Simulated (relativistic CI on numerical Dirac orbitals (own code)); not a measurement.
Lv72+: computed level list

Calculated at this level of theory: Dirac-Coulomb-Breit CI, orbitals from a KLI potential per configuration, model QED (radiative potential, 1s self-energy scaled to tabulated hydrogen-like ionisation energies up to Z = 110 and extrapolated), unscaled Slater integrals (own radial code, finite nucleus).

Configuration list (outside the closed core [Ar] 3d10): 4s²4p⁶4d⁸, 4s²4p⁶4d⁷4f, 4s²4p⁵4d⁹, 4s²4p⁵4d⁸4f, 4s4p⁶4d⁹, 4s4p⁶4d⁸4f, 4s²4p⁶4d⁷5s, 4s²4p⁶4d⁶4f5s, 4s²4p⁶4d⁷5p, 4s²4p⁵4d⁸5s, 4s²4p⁶4d⁶5s5p, 4s²4p⁶4d⁷5f, 4p⁶4d⁹4f, 4s²4p⁶4d⁷6p, 4s4p⁶4d⁸5p, 4p⁶4d⁹5p, 4p⁶4d¹⁰, 4p⁵4d¹⁰4f, 4p⁶4d⁹5s, 4p⁵4d¹⁰5s, 4p⁵4d⁹4f5s. Double excitations out of closed p, d and f shells are left out; levels of such configurations are missing from the list, as are those of other unlisted configurations, and high levels can miss mixing partners.

The lowest level is 4s²4p⁶4d⁸ ³F4, with 82 % of that term; Hund's rules for 4s²4p⁶4d⁸ give ³F with J = 4, in agreement.

```
No.  Configuration  Term  J   E (eV)    %  Next component (%)   jj configuration (%)
  1      4s²4p⁶4d⁸    ³F  4    0.000   82               18 ¹G          4d5/2^4 (100)
  2      4s²4p⁶4d⁸    ¹D  2    6.977   48               44 ³P          4d5/2^4 (100)
  3      4s²4p⁶4d⁸    ¹S  0   24.220   56               43 ³P          4d5/2^4 (100)
  4      4s²4p⁶4d⁸    ³F  3  180.018  100                      4d3/2^3 4d5/2^5 (100)
  5      4s²4p⁶4d⁸    ³P  2  187.528   50               27 ³F  4d3/2^3 4d5/2^5 (100)
  6      4s²4p⁶4d⁸    ¹G  4  190.917   82               18 ³F  4d3/2^3 4d5/2^5 (100)
  7      4s²4p⁶4d⁸    ³P  1  191.050  100                      4d3/2^3 4d5/2^5 (100)
  8      4s²4p⁶4d⁸    ³F  2  365.888   65               30 ¹D  4d3/2^2 4d5/2^6 (100)
  9      4s²4p⁶4d⁸    ³P  0  384.871   56               44 ¹S  4d3/2^2 4d5/2^6 (100)
 10    4s²4p⁶4d⁷4f   ³G°  4  393.507   29              15 ⁵F°    4d5/2^3 4f5/2 (100)
 11    4s²4p⁶4d⁷4f   ³H°  5  397.035   23              22 ⁵G°     4d5/2^3 4f5/2 (98)
 12    4s²4p⁶4d⁷4f   ³F°  3  398.665   23              18 ⁵D°     4d5/2^3 4f5/2 (99)
 13    4s²4p⁶4d⁷4f   ³P°  2  398.858   25              22 ⁵P°     4d5/2^3 4f5/2 (99)
 14    4s²4p⁶4d⁷4f   ³H°  6  400.504   26              23 ³I°     4d5/2^3 4f5/2 (99)
 15    4s²4p⁶4d⁷4f   ³I°  7  400.830   34              21 ³K°    4d5/2^3 4f5/2 (100)
 16    4s²4p⁶4d⁷4f   ³F°  2  400.831   44              24 ³D°     4d5/2^3 4f5/2 (99)
 17    4s²4p⁶4d⁷4f   ³D°  1  404.106   62              12 ⁵D°     4d5/2^3 4f5/2 (99)
 18    4s²4p⁶4d⁷4f   ³G°  4  405.902   31              22 ¹G°     4d5/2^3 4f5/2 (99)
 19    4s²4p⁶4d⁷4f   ³G°  3  408.751   32              28 ³F°     4d5/2^3 4f5/2 (98)
 20    4s²4p⁶4d⁷4f   ³P°  0  412.634   65              28 ⁵D°    4d5/2^3 4f5/2 (100)
 21    4s²4p⁶4d⁷4f   ³F°  3  418.101   33              19 ³G°     4d5/2^3 4f5/2 (98)
 22    4s²4p⁶4d⁷4f   ³H°  5  418.661   27              22 ¹H°     4d5/2^3 4f5/2 (99)
 23    4s²4p⁶4d⁷4f   ³D°  1  421.158   32              31 ³P°     4d5/2^3 4f5/2 (98)
 24    4s²4p⁶4d⁷4f   ³G°  4  422.539   28              23 ³H°     4d5/2^3 4f5/2 (98)
 25    4s²4p⁶4d⁷4f   ³D°  2  422.696   30              26 ³F°     4d5/2^3 4f5/2 (99)
 26    4s²4p⁶4d⁷4f   ³H°  6  453.354   47              29 ⁵G°     4d5/2^3 4f7/2 (99)
 27    4s²4p⁶4d⁷4f   ⁵I°  8  454.702   51              41 ³K°    4d5/2^3 4f7/2 (100)
 28    4s²4p⁶4d⁷4f   ³I°  7  458.154   44              40 ⁵H°    4d5/2^3 4f7/2 (100)
 29    4s²4p⁶4d⁷4f   ³D°  2  458.237   33              25 ¹D°     4d5/2^3 4f7/2 (99)
 30    4s²4p⁶4d⁷4f   ³D°  3  462.559   32              21 ³F°     4d5/2^3 4f7/2 (95)
```

Energies count from the lowest computed level; ° marks odd parity. Filled j subshells are mostly left out of the jj labels.

The mean weight of the leading LS term, summed over parents, in these 30 levels is 46 %, and that of the leading jj configuration (from the same eigenvectors) 99 %, so jj coupling describes them better and the LS labels are nominal.

At this charge energies of transitions that change n are usually good to better than 1 %, and those within a shell (Δn = 0) to a few per cent.

LS names give the leading component of a level, which can be under half, so a name can repeat, a term be missing and a line seem to break the LS rules.

The run behind this took 2.6 s of wall time on one thread of Arm Neoverse V2. The host was shared with other jobs, which can slow a run.
